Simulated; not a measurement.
`C[Se][AlH][F]` + `O[SiH3]` → `C[Se][SiH2]O` + `[F][AlH2]`  (formal exchange of groups at the Se–Al bond)

Computed with an electronic-structure code on PBE0-D4/def2-TZVP structures; ΔE is electronic, products minus reactants. CBS: MP2 limit from def2 TZ/QZ plus the TZ coupled-cluster correction, frozen cores. This one scheme is used for every species. Functionals use def2-TZVPP. For Se outer-core shells are correlated without core-valence functions, which leaves a few kJ/mol of doubt a bond. Scalar relativity is left out up to krypton. Each species was taken in one conformer, which may not be the lowest.

`C[Se][AlH][F]`:

```xyz
8

C     1.151   -0.273   -0.810
Se   -0.676    0.320   -1.234
Al   -1.432    0.347    0.927
F    -2.992    0.793    1.211
H     1.843    0.482   -1.175
H     1.281   -0.402    0.263
H     1.325   -1.219   -1.317
H    -0.500   -0.049    2.134
```

`O[SiH3]`:

```xyz
6

O    -1.128    0.216    0.570
Si    0.269   -0.220   -0.188
H    -1.203    1.117    0.884
H     0.508    0.595   -1.412
H     0.103   -1.644   -0.557
H     1.451   -0.063    0.703
```

`C[Se][SiH2]O`:

Z-matrix (Å, degrees):
```
C
Se 1 1.959
H 1 1.088 2 109.8
H 1 1.088 2 110.2 3 -122.4
H 1 1.088 2 106.5 3 118.7
Si 2 2.251 1 96.6 3 59.9
O 6 1.649 2 110.4 1 -62.2
H 6 1.484 2 105.3 1 176.8
H 6 1.490 2 111.0 1 57.4
H 7 0.958 6 116.6 2 140.6
```

`[F][AlH2]`:

```xyz
4

F    -0.853    1.347    0.025
Al    0.029   -0.047   -0.001
H    -0.410   -1.152   -1.034
H     1.234   -0.148    1.010
```

Is it downhill or uphill in electronic energy at CCSD(T)/CBS, and by how much? (Best estimate.)

The calculation gave: Uphill: ΔE = +0.54 eV.

What do these levels give: B2PLYP, r2SCAN, PBE0, HF/def2-TZVPP, CCSD(T)/def2-TZVPP, CCSD/CBS(def2)? (Estimate.)

The calculation gave: B2PLYP 0.56, r2SCAN 0.56, PBE0 0.55, HF/def2-TZVPP 0.60, CCSD(T)/def2-TZVPP 0.56, CCSD/CBS(def2) 0.55 eV.

Largest T1 diagnostic among the species: 0.012.

In def2-TZVPP, CCSD(T) changes the Hartree–Fock value by −0.05 eV (the triples alone add −0.01 eV) and MP2 changes it by −0.06 eV. The D4 term adds −0.05 eV with B3LYP and −0.03 eV with PBE0; it sums over pairs of atoms, weighted by their polarisabilities, and B3LYP, whose exchange is more repulsive, gets the larger term.

B3LYP here is the variant with VWN-RPA as its local correlation; programs differ in this.

Wall times of runs on species here (4 to 10 atoms): PBE0-D4/def2-TZVPP single point (4 runs), 0.3 to 2.5 s each; PBE0-D4/def2-TZVP relaxation (4 runs), 1.4 to 55 s each; PBE0-D4/def2-TZVP vibrational analysis (3 runs), 3 to 75 s each; CCSD(T)/def2-TZVPP single point (4 runs), 0.6 s to 2 min each. They ran on 2 to 4 threads of Arm Neoverse V2 (where recorded). Some hosts were shared, and the program was a development build.
